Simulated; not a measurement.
Reactions of C2H9SbSi (`C[CH2][SbH][SiH3]`).

Computed with an electronic-structure code on PBE0-D4/def2-TZVP structures; ΔE is electronic, products minus reactants. CCSD(T)/CBS is the MP2 limit (def2-TZVPP, def2-QZVPP) plus CCSD(T) − MP2 in def2-TZVPP, frozen cores. This one scheme is used for every species. Elements past krypton have def2 core potentials. For Ga, In, Sb outer-core shells are correlated without core-valence functions, which leaves a few kJ/mol of doubt a bond. Scalar relativity is left out up to krypton. Each species was taken in one conformer, which may not be the lowest.

(1) Order these by ΔE at CCSD(T)/CBS, lowest first. (Best estimate.)
A. `C[CH2][SbH][SiH3]` → `[SiH3][SbH2]` + `C=C`
B. `C[CH2][SbH][SiH3]` + `CC[O][InH2]` → `CC[O][SbH][SiH3]` + `C[CH2][InH2]`
C. `C[CH2][SbH][SiH3]` + H₂ → `[CH3][SbH][SiH3]` + CH₄
D. `C[CH2][SbH][SiH3]` + `C=NBC` → `C=NB(C)[SiH3]` + `C[CH2][SbH2]`
E. `C[CH2][SbH][SiH3]` + H₂S → `C[CH2][SbH][SH]` + SiH₄
F. `C[CH2][SbH][SiH3]` + `[SiH3]S` → `[SiH3][S][SbH][SiH3]` + `CC`
G. `C[CH2][SbH][SiH3]` + `CBOC` → `C[O][SbH][SiH3]` + `CBCC`
H. `C[CH2][SbH][SiH3]` + `O[CH2][Ga]([OH])[F]` → `[OH][Ga]([F])[CH2][SiH3]` + `C[CH2][SbH][OH]`

Largest T1 diagnostic: 0.016, for `CC[O][InH2]`.

Results:

(1) H (-1.05 eV), F (-0.85 eV), C (-0.76 eV), E (-0.21 eV), D (+0.44 eV), B (+0.53 eV), A (+1.25 eV), G (+1.41 eV).

Wall times of runs on species here (2 to 14 atoms): PBE0-D4/def2-TZVPP single point (24 runs), 0.05 to 5.5 s each on 2 to 4 threads, plus one NVIDIA H100 GPU for one of the runs; PBE0-D4/def2-TZVP vibrational analysis (18 runs), 0.15 s to 5.6 min each on 2 to 4 threads. They ran on various AMD EPYC, Arm Neoverse and Intel Xeon processors (where recorded). Some hosts and some GPUs were shared, and the program was a development build.
